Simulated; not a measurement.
Task: These are the eigenvalues of the occupied orbitals of an atom or ion with whole-number occupations (hartree). All-electron calculation, non-relativistic Kohn-Sham, LB94 model potential, spin-polarised, spherical densities, point nucleus. Program: a radial shooting solver on a logarithmic mesh with Libxc functionals.

orbital  eigenvalue
1s down   -3355.967
1s up     -3355.951
2s up     -686.6951
2s down   -686.6007
2p up     -668.5638
2p down   -668.5326
3s up     -261.3658
3s down   -260.9755
3p up     -253.1054
3p down   -252.6867
3d up     -238.3678
3d down   -237.9409

Which element is it, and in what charge state? The configuration may be excited. Open shells, if any, are filled with parallel spins first.

Result: Z = 86, radon, charge +60: Rn60+ in [Ar] 3d8. The list shows which subshells hold electrons but not how many an open one holds; the 1s level, -3356 hartree, gives Z - s = 81.9 by -(Z - s)^2/2, which with screening narrows Z to a few neighbours, and the depths of the outer levels then fix element, charge and occupations together.

Cost: the calculation behind this took 0.15 s of wall time on one thread (processor not recorded).
